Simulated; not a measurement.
Name a neutral molecule of Al, C, Cl, O and H with LUMO energy (ωB97M-V/def2-TZVPP) between 1.10 and 1.40 eV and HOMO energy (B3LYP/def2-TZVPP) between -7.50 and -7.20 eV (PBE0-D4/def2-TZVP geometry).

`C[O][AlH][CH2]Cl` (1.19 eV, -7.47 eV); `[CH3][Al]([OH])[CH2]Cl` (1.34 eV, -7.44 eV); `C[O][Al]([OH])[CH2]Cl` (1.20 eV, -7.48 eV). Other molecules can fit too; these were computed, each in one conformer that needn't be the lowest.

B3LYP here is the variant with VWN-RPA as its local correlation; programs differ in this.

Wall-clock times of runs on species here: PBE0-D4/def2-TZVP relaxation (3 runs), 28 to 46 s each. They ran on 2 to 4 threads of various AMD EPYC, Arm Neoverse and Intel Xeon processors, plus one NVIDIA H100 GPU for one of the runs. Shared hosts and GPUs; development build.
